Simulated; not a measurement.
Values are calculated unless marked as measured or tabulated.
How relativity changes the ionisation of the lawrencium ion Lr+ ([Rn] 5f14 7s2) to Lr2+ ([Rn] 5f14 7s1). Spin-unpolarised spherical Kohn-Sham, PBEsol, point nucleus unless stated (finite: rms radius 5.9465 fm), a radial shooting solver on a logarithmic mesh with Libxc functionals. A level marked "c x" has the speed of light scaled by that factor.

level	E(Lr+) (hartree)	E(Lr2+) (hartree)	IE (eV)	HOMO	<r> HOMO (bohr)
non-rel.	-33556.8148	-33556.3578	12.436	7s	3.759
scalar-rel.	-37540.4587	-37539.9132	14.843	7s	3.161
scalar-rel., finite nucleus	-37483.2996	-37482.7556	14.803	7s	3.169
Dirac	-37776.5543	-37776.0086	14.847	7s1/2	3.165
Dirac, finite nucleus	-37717.6245	-37717.0803	14.808	7s1/2	3.173
Dirac, c x 1.25	-35884.6822	-35884.1802	13.659	7s1/2	3.424
Dirac, c x 3	-33899.8025	-33899.3394	12.602	7s1/2	3.708
Dirac, c x 10	-33586.8719	-33586.4144	12.450	7s1/2	3.754

NIST Atomic Spectra Database: 14.54 eV (theoretical). The relativistic part of the total energy of Lr+ is -4161 hartree (Dirac, finite nucleus), 12 % of the non-relativistic value. Spin polarisation and multiplet splitting of open shells are left out at every level.

Beside tabulated values, note that relativity, absent from the non-relativistic runs, is large for the heavy elements, and spin-unpolarised runs miss the spin-polarisation part of the exchange energy of open shells, and scalar-relativistic runs lack spin-orbit coupling.

Time and hardware: 16 timed runs behind this needed 0.2 to 0.33 s of wall time each (median 0.29 s), on one thread (processor not recorded).
